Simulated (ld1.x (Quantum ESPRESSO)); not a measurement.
# LDA (PZ) PAW dataset for Ba, scalar-relativistic all-electron reference.

```json
{
 "Element": "Ba (Z = 56)",
 "Generator": "ld1.x (Quantum ESPRESSO) 7.5",
 "Type": "PAW",
 "Functional": "LDA (PZ)",
 "Relativity": "scalar-relativistic",
 "Frozen core": "[Kr] 4d10",
 "Valence charge": "10",
 "Reference configuration": "5s2 5p6 5d0 6s0 6p0 (charge +2)",
 "Partial waves": "5s (bound): rcut 2.05, rcutus 2.20 bohr; 6s (bound, empty): rcut 2.05, rcutus 2.20 bohr; 5p (bound): rcut 2.65, rcutus 2.90 bohr; 6p (bound, empty): rcut 2.65, rcutus 2.90 bohr; 5d (bound, empty): rcut 2.85, rcutus 3.15 bohr; 5d channel at 1.4 Ry: rcut 2.85, rcutus 3.15 bohr",
 "Local potential": "all-electron potential smoothed inside 2.10 bohr (lloc = -1)",
 "Core correction": "Bessel-smoothed model core inside 1.90 bohr",
 "Augmentation charge": "PSQ, inside the norm-conserving radii"
}
```

Q: Is a potential produced?

A: No. ld1.x (Quantum ESPRESSO) 7.5 stopped with "new_paw_hamiltonian: negative rho": the spherical valence density built from the smooth waves and the augmentation charge turned negative at some radius.

Cost: the run behind this lasted 0.16 s of wall time on one thread (processor not recorded).
